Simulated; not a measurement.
`O=C=[N][Ga]([N]=C=O)[N]=C=O`, relaxed with RKS PBE0-D4/def2-TZVP in the Gaussian-basis code of the program from a PBE-D4/def2-SVP geometry. The force threshold is 0.005 eV/Å; the program also tests the step.

Total charge 0; spin multiplicity 1.

Start:

```xyz
10

O     4.122    0.593    0.094
C     2.955    0.432    0.170
N     1.758    0.272    0.290
Ga    0.000   -0.008    0.014
N    -1.143    0.018    1.405
C    -1.698    0.097    2.480
O    -2.269    0.167    3.511
N    -0.615   -0.317   -1.651
C    -1.257   -0.525   -2.658
O    -1.853   -0.728   -3.656
```

| step | energy (eV) | largest force (eV/Å) | largest move (Å) |
| --- | --- | --- | --- |
| 1 | -66086.2710 | 1.708 | 0.000 |
| 2 | -66086.3732 | 0.128 | 0.042 |
| 3 | -66086.3748 | 0.071 | 0.014 |
| 4 | -66086.3858 | 0.111 | 0.070 |
| 5 | -66086.3860 | 1.260 | 0.194 |
| 6 | -66086.4291 | 0.109 | 0.068 |
| 7 | -66086.4301 | 0.011 | 0.026 |
| 8 | -66086.4302 | 0.005 | 0.010 |
| 9 | -66086.4302 | 0.005 | 0.009 |
| 10 | -66086.4302 | 0.005 | 0.001 |
| 11 | -66086.4302 | 0.000 | 0.001 |

End:

```xyz
10

O     3.929    0.535   -0.057
C     2.810    0.418    0.232
N     1.672    0.311    0.609
Ga    0.000    0.000    0.000
N    -1.389   -0.038    1.155
C    -1.651    0.081    2.324
O    -1.978    0.183    3.434
N    -0.283   -0.273   -1.762
C    -1.160   -0.499   -2.556
O    -1.951   -0.717   -3.378
```

Hardware: 2 threads of an AMD EPYC 7R13 on a shared host and a share of an NVIDIA H100 80 GB. Wall time 58 s, peak host memory 0.98 GiB.
